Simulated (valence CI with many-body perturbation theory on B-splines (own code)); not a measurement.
**Run record, Ts¹¹¹⁺**

Computed by relativistic CI+MBPT: four valence electrons over a frozen Dirac-Fock core [He], a basis of 6 s, 6 p, 5 d, 3 f, 1 g functions for each j, with the one-electron correlation potential Σ1 (screened to all orders), the two-electron term Σ2, the three-electron term Σ3, Breit, model QED; selected single and double excitations, second order for the rest, scaled by the run's own slope (own B-spline code, finite nucleus).

Command, and the settings that its task file holds:

```sh
python run_cv.py task.json out
```

```
atom Ts  Z=117  mass_number=294  rms_radius_fm=6.1289
core [He]
valence 2s2 2p2
avg = 1
basis = S
breit = 1
cap = 10000
capref = 1200
cscale = 1
de = -110.208
dress = 0
eps = 2e-08
extrap = 1
h = 0.27
hh = 1
l2 = 3
lcore = 6
maxit = 60
n2 = 5
natural = 1
nlev = 20
nno = [3, 3, 3, 2, 1]
nroot = 26
nsp = [3, 3, 2, 1, 0]
pt2 = 1
qed = 1
rpa = 1
s1 = 1
s2 = 1
s3 = 1
screen = 1
tol = 2e-05
whole = 1
```

It took 3.5 s on 1 thread of Intel(R) Xeon(R) 6975P-C (Granite Rapids) (shared host).

Log. The first blocks belong to the next ion, which gives the ionisation energy. Fields: 2J, parity (1 odd), roots, reference size, generating configurations, candidates as configurations/state functions, variational space P, stored matrix elements, Davidson steps; e2 is the range of second-order energies in hartree. The first line gives the box (bohr), its intervals, the orbitals and the steps of their self-consistent field. Window is the range of levels sought, series limit the energy at which the first omitted orbital would enter, core excitation an estimate of the first excitation out of the core, left out the lowest levels not solved, and shifts from estimates the range by which levels moved from their first estimate, all in cm⁻¹.

```
rmax 0.5 intervals 50 orbitals 36 references ['2s2 2p2', '2s 2p3'] scf 2 t 0.2
2J=1 par=1 roots 2 ref 40 generators 2 cand 653/925 P 552/820 nnz 0 it 0
2J=1 par=1 roots 2 ref 40 generators 2 cand 133/145 P 567/842 nnz 0 it 0
   second order: generators 2 cand 118/123 e2 -0.00000 -0.00000
2J=1 par=0 roots 2 ref 46 generators 2 cand 645/928 P 590/876 nnz 0 it 0
2J=1 par=0 roots 2 ref 46 generators 2 cand 91/98 P 606/895 nnz 0 it 0
   second order: generators 2 cand 75/79 e2 -0.00000 -0.00000
reference levels 448, estimated 91, window 287072637 1/cm; series limit 416994805, core excitation 1403034466
2J=0 par=0 roots 6 ref 28 generators 7 cand 827/1005 P 2027/2901 nnz 6.8e+05 it 4
2J=0 par=0 roots 6 ref 28 generators 7 cand 586/632 P 2055/2942 nnz 7e+05 it 4
   second order: generators 11 cand 1691/2411 e2 -0.00002 -0.00000
2J=2 par=0 roots 4 ref 58 generators 4 cand 1954/5680 P 1278/3575 nnz 1.2e+06 it 4
2J=2 par=0 roots 4 ref 58 generators 4 cand 1641/4661 P 1996/5941 nnz 3.2e+06 it 5
   second order: generators 6 cand 1584/4818 e2 -0.00000 -0.00000
2J=4 par=0 roots 4 ref 64 generators 4 cand 1629/6230 P 1207/3586 nnz 1.3e+06 it 5
2J=4 par=0 roots 4 ref 64 generators 4 cand 1352/5208 P 1942/6489 nnz 4.4e+06 it 5
   second order: generators 5 cand 1105/5008 e2 -0.00001 -0.00000
2J=4 par=1 roots 4 ref 67 generators 3 cand 1635/6107 P 1127/3584 nnz 1.4e+06 it 4
2J=4 par=1 roots 4 ref 67 generators 3 cand 1383/5088 P 1929/6694 nnz 4.7e+06 it 5
   second order: generators 4 cand 1073/4332 e2 -0.00001 -0.00000
2J=2 par=1 roots 6 ref 62 generators 6 cand 2578/7805 P 1352/3584 nnz 1.2e+06 it 4
2J=2 par=1 roots 6 ref 62 generators 6 cand 2241/6783 P 2457/7351 nnz 4.6e+06 it 5
   second order: generators 8 cand 1382/3973 e2 -0.00001 -0.00000
2J=6 par=1 roots 2 ref 47 generators 2 cand 1435/6465 P 1070/3553 nnz 1.3e+06 it 4
2J=6 par=1 roots 2 ref 47 generators 2 cand 1210/5454 P 1744/6505 nnz 4.5e+06 it 5
   second order: generators 2 cand 536/2502 e2 -0.00000 -0.00000
2J=0 par=1 roots 4 ref 24 generators 5 cand 797/956 P 1990/2848 nnz 6.7e+05 it 3
2J=0 par=1 roots 4 ref 24 generators 5 cand 585/632 P 2033/2909 nnz 7e+05 it 4
   second order: generators 6 cand 661/749 e2 -0.00000 -0.00000
left out: unestimated 437081629, estimated 322062722, shifts from estimates -2 to 155
operators 0.1
```

The Davidson iterations converged.

The last digits are not significant, and no measured levels were compared; by estimate large intervals hold to a few tenths of a per cent, small ones and those within an open d or f shell to about a per cent. The start configuration was taken from a lighter ion of the sequence.

* Valence energy: -8992.055 hartree
* Ionisation energy: 59799 eV
* Reference configurations for the orbitals: 2s2 2p2, 2s 2p3
* Radial orbitals: 36
* Box radius: 0.5211 bohr
* Largest variational space: 7351
* Lowest levels: (2s^2 2p1/2^2) J=0 0.0, (2s^2 2p1/2 2p3/2) J=1 1064.8, (2s^2 2p1/2 2p3/2) J=2 1065.2, (2s 2p1/2^2 2p3/2) J=2 1098.9, (2s 2p1/2^2 2p3/2) J=1 1112.2, (2s^2 2p3/2^2) J=2 2143.0, (2s^2 2p3/2^2) J=0 2152.6, (2s 2p1/2 2p3/2^2) J=2 [a] 2163.9, (2s 2p1/2 2p3/2^2) J=3 2166.0, (2s 2p1/2 2p3/2^2) J=0 2179.5, (2s 2p1/2 2p3/2^2) J=2 [b] 2181.7, (2s 2p1/2 2p3/2^2) J=1 [a] 2182.1, (2s 2p1/2 2p3/2^2) J=1 [b] 2182.2, (2p1/2^2 2p3/2^2) J=2 2218.6 Ry

Levels are named by their leading jj configuration (3d3/2^4 stands for four electrons in 3d with j = 3/2), which in mixed levels can hold well under half, so a name can repeat and another be missing. Letters in brackets count levels of one name in rising energy.
